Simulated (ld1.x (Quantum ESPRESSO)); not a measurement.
Logarithmic derivatives: curium (Cm), RRKJ

Cm, norm-conserving RRKJ (Kleinman–Bylander form), made with ld1.x (Quantum ESPRESSO) 7.5 (PBEsol, scalar-relativistic). Core [Xe] 4f14 5d10, reference 5f7 6s2 6p6 6d1 7s1 7p0 (charge +1). Waves: 6p (bound): rc 2.50 bohr; 6d (bound): rc 3.80 bohr; 5f (bound): rc 1.60 bohr; 6s (bound): rc 1.45 bohr. Local part: the s channel. Core correction: none.

Occupied shells without a wave of their own: 7s. They enter only through the test configuration that unscreens the potential.

The phase is arctan(r·u′/u) with u = r·R(r), unwrapped; energies in Ry, scanned from -7 to 5 Ry. A pole is an energy at which the radial function vanishes at the test radius. The pseudo phase is shifted by a multiple of π to meet the all-electron one at the reference energy, and phase errors are pseudo minus all-electron; the curves can meet again beyond the range given. Levels narrower than the energy grid can be missing from the lists of poles. n/a: not evaluated, since a narrow level or a reset projector energy made the automatic matching unsafe.

```json
{"channel": "s", "radius (bohr)": "4.12", "reference energy (Ry)": "-4.60", "poles, all-electron": "-0.19, 3.37", "poles, pseudo": "-0.22, 3.24", "unbroken range about the reference energy with phases within 0.05 rad": "below -0.9", "phase error 1 Ry above the reference energy (rad)": "-0.000"}
{"channel": "p", "radius (bohr)": "4.12", "reference energy (Ry)": "-2.38", "poles, all-electron": "-2.37, 0.74, 4.69", "poles, pseudo": "-2.37, 0.67, 4.23", "unbroken range about the reference energy with phases within 0.05 rad": "below -0.5", "phase error 1 Ry above the reference energy (rad)": "-0.001"}
{"channel": "d", "radius (bohr)": "4.12", "reference energy (Ry)": "-0.58", "poles, all-electron": "-0.38, 2.27", "poles, pseudo": "-0.38, 2.46", "unbroken range about the reference energy with phases within 0.05 rad": "below 0.5", "phase error 1 Ry above the reference energy (rad)": "+0.033"}
{"channel": "f", "radius (bohr)": "4.12", "reference energy (Ry)": "-0.97", "poles, all-electron": "1.40, 4.60", "poles, pseudo": "1.42, 4.77", "unbroken range about the reference energy with phases within 0.05 rad": "n/a", "phase error 1 Ry above the reference energy (rad)": "n/a"}
```

Phases in the s channel:

```json
{"E (Ry)": "-7.00", "all-electron": "1.473", "pseudo": "1.473"}
{"E (Ry)": "-6.48", "all-electron": "1.468", "pseudo": "1.468"}
{"E (Ry)": "-5.96", "all-electron": "1.463", "pseudo": "1.463"}
{"E (Ry)": "-5.44", "all-electron": "1.457", "pseudo": "1.457"}
{"E (Ry)": "-4.92", "all-electron": "1.450", "pseudo": "1.450"}
{"E (Ry)": "-4.40", "all-electron": "1.442", "pseudo": "1.442"}
{"E (Ry)": "-3.88", "all-electron": "1.431", "pseudo": "1.431"}
{"E (Ry)": "-3.36", "all-electron": "1.416", "pseudo": "1.416"}
{"E (Ry)": "-2.84", "all-electron": "1.396", "pseudo": "1.396"}
{"E (Ry)": "-2.32", "all-electron": "1.364", "pseudo": "1.364"}
{"E (Ry)": "-1.80", "all-electron": "1.304", "pseudo": "1.304"}
{"E (Ry)": "-1.28", "all-electron": "1.125", "pseudo": "1.122"}
{"E (Ry)": "-0.76", "all-electron": "-0.826", "pseudo": "-0.867"}
{"E (Ry)": "-0.24", "all-electron": "-1.553", "pseudo": "-1.562"}
{"E (Ry)": "0.28", "all-electron": "-1.702", "pseudo": "-1.712"}
{"E (Ry)": "0.80", "all-electron": "-1.883", "pseudo": "-1.911"}
{"E (Ry)": "1.32", "all-electron": "-2.841", "pseudo": "-3.129"}
{"E (Ry)": "1.84", "all-electron": "-4.374", "pseudo": "-4.421"}
{"E (Ry)": "2.36", "all-electron": "-4.587", "pseudo": "-4.603"}
{"E (Ry)": "2.88", "all-electron": "-4.666", "pseudo": "-4.678"}
{"E (Ry)": "3.40", "all-electron": "-4.715", "pseudo": "-4.726"}
{"E (Ry)": "3.92", "all-electron": "-4.756", "pseudo": "-4.771"}
{"E (Ry)": "4.44", "all-electron": "-4.804", "pseudo": "-4.829"}
{"E (Ry)": "4.96", "all-electron": "-4.884", "pseudo": "-4.955"}
```

Cost: the run behind this took 6.7 s of wall time on one thread (processor not recorded).
